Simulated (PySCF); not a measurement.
## Telling isomers of C$_{6}$H$_{6}$NO$_{2}$P apart by NMR

Method: GFN2-xTB geometry, PBE0/pcSseg-1 with gauge-including orbitals, in PySCF 2.14 (non-relativistic Hamiltonian, isolated molecule, equivalent nuclei averaged, one conformer).

References, each an isolated molecule treated in the same way: TMS for 1H (σref 31.72) and 13C (σref 186.93). Splittings of carbon signals by F and P are missing where no couplings were computed. Where no couplings were computed, multiplicities follow the n + 1 count of equivalent neighbours, and m marks all less simple cases (inequivalent or close neighbours, rings, F or P nearby). Shifts are as computed. Against solution values, carbons near 30 ppm lie about +3 ppm off and those near 130 ppm about +5 ppm (rms about the fit 2.1 ppm; single classes can miss by 10 ppm). Of 1328 compounds with measured shifts, 309 miss one by over three times the rms of a fit or turn the order of signals round; such compounds aren't used in these exercises. Signals without a measured value on file couldn't be tested in this way; 1H shifts scatter by 0.2 ppm about their fit, and single ones miss by 0.5 ppm.

(1) Tabulate the signals of `COC(=O)c1cnccp1`, `COc1nccpc1C=O` and their relative energies.

(2) What is the quickest way to tell COC(=O)c1cnccp1 from COc1nccpc1C=O?

Answers

(1) 
```json
{"SMILES": "COC(=O)c1cnccp1", "carbon types": "2×C 3×CH 1×CH3", "δC": "172.4, 160.5, 159.0, 158.6, 157.6, 53.6", "δH": "10.08 (m, 1H), 9.44 (m, 1H), 8.98 (m, 1H), 4.17 (s, 3H)", "E rel. (kcal/mol)": "0.0"}
{"SMILES": "COc1nccpc1C=O", "carbon types": "2×C 3×CH 1×CH3", "δC": "193.9, 172.0, 159.0, 152.0, 151.0, 55.8", "δH": "10.84 (m, 1H), 8.94 (m, 1H), 8.57 (m, 1H), 4.27 (s, 3H)", "E rel. (kcal/mol)": "12.0"}
```

Energies are electronic energies at PBE0/pcSseg-1 on these geometries, without zero-point or thermal terms, each for the one conformer computed, which needn't be the lowest.

(2) Both give the same number of carbon signals, with the same numbers of each carbon type, so the positions decide. The first has a ring carbon next to a ring phosphorus (C) at 157.6 ppm, the second an aldehyde carbonyl carbon (CH) at 193.9 ppm. Their most deshielded carbons lie at 172.4 and 193.9 ppm. In the proton spectra the most deshielded non-exchanging signals are 10.08 (m, 1H) and 10.84 (m, 1H).

Time and hardware: of two timed runs behind this (PBE0/pcSseg-1 NMR shielding; inputs of 16 atoms), the shorter took 75 s of wall time and the longer 2.1 min, on one thread of Arm Neoverse N1 (where recorded). Some hosts were shared with other jobs, which can slow a run.
